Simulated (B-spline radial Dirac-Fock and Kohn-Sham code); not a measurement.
**Core and valence levels of U²⁺**

System: U²⁺ in the configuration [Rn] 5f4; nuclear rms radius 5.8571 fm (A = 238).

These are calculated numbers from a radial atomic solver; the model is Dirac-Fock energy differences between relaxed states, corrected for Breit and QED terms. No correlation. Energies are counted from the vacuum level.

All terms are in eV, carry their sign (relaxation lowers the binding energy) and add up to the binding energy; ⟨r⟩ is the mean radius of the orbital in the initial state.

```
subshell  −ε (Koopmans)  relaxation    Gaunt  retardation  self-energy  vacuum polarisation  binding energy  ⟨r⟩ (bohr)
      1s       116448.7     -105.43  -531.10        51.31      -341.25                85.14        115607.4       0.014
      2s        21944.5      -63.61   -64.45         4.99       -55.75                13.40         21779.1       0.057
   2p1/2        21134.7      -69.41  -108.83        10.42        -4.85                 1.56         20963.6       0.046
   2p3/2        17303.2      -63.36   -69.00        16.42        -5.10                -0.40         17181.7       0.056
      3s         5630.1      -36.55   -12.69         0.97       -13.10                 3.13          5571.8       0.147
   3p1/2         5262.6      -38.14   -21.51         1.69        -1.47                 0.40          5203.6       0.138
   3p3/2         4370.7      -34.80   -13.15         3.31        -1.35                -0.12          4324.6       0.157
   3d3/2         3791.0      -38.50    -9.58         0.93         0.83                -0.14          3744.6       0.135
   3d5/2         3611.4      -37.40    -6.70         1.02         0.38                -0.13          3568.6       0.141
      4s         1486.2      -17.47    -2.87         0.22        -3.48                 0.84          1463.5       0.320
   4p1/2         1319.5      -17.62    -4.99         0.37        -0.32                 0.10          1297.1       0.318
   4p3/2         1084.1      -15.85    -2.73         0.78        -0.30                -0.04          1065.9       0.353
   4d3/2          817.2      -16.12    -1.53         0.12         0.25                -0.04           799.9       0.351
   4d5/2          773.6      -15.59    -0.85         0.15         0.14                -0.04           757.4       0.361
   4f5/2          421.9      -16.38     0.12        -0.10         0.22                -0.03           405.7       0.351
   4f7/2          410.7      -16.10     0.43        -0.09         0.17                -0.03           395.0       0.357
      5s          350.8       -7.44    -0.60         0.04        -0.84                 0.20           342.1       0.672
   5p1/2          283.7       -7.11    -1.03         0.06        -0.05                 0.02           275.6       0.700
   5p3/2          228.5       -6.20    -0.49         0.16        -0.05                -0.01           221.9       0.776
   5d3/2          127.0       -5.30    -0.15         0.00         0.07                -0.01           121.6       0.873
   5d5/2          118.6       -5.02    -0.03         0.01         0.04                -0.01           113.6       0.901
      5f          18.11       -1.98     0.10        -0.02         0.03                 0.00           16.23       1.538
      6s          67.55       -1.61    -0.11         0.01        -0.17                 0.04           65.70       1.516
   6p1/2          46.37       -1.34    -0.16         0.01        -0.01                 0.00           44.87       1.680
   6p3/2          36.93       -0.93    -0.07         0.02         0.00                 0.00           35.95       1.909
```

For the deepest level, K (1s), the Breit terms make up -0.415 % of the binding energy, QED -0.222 % and orbital relaxation -0.091 %.

Spin-orbit splittings: 2p 3781.9 eV, 3p 879.0 eV, 3d 176.0 eV, 4p 231.1 eV, 4d 42.50 eV, 4f 10.67 eV, 5p 53.76 eV, 5d 8.00 eV.

Going to the tabulated ground configuration of the next ion removes an electron from O6,7 (5f), computed at 16.23 eV. NIST lists 19.8 ± 0.3 eV as the ionisation energy of this species (measured), +3.57 eV from the computed value. Where a p, d or f shell is open in either ion the computed value averages over both j values and all terms, while the table refers to the lowest levels; that difference holds spin-orbit splitting (largest in heavy or highly charged ions), term energies where several electrons share open shells, and correlation, and it can reach 10 % or more.
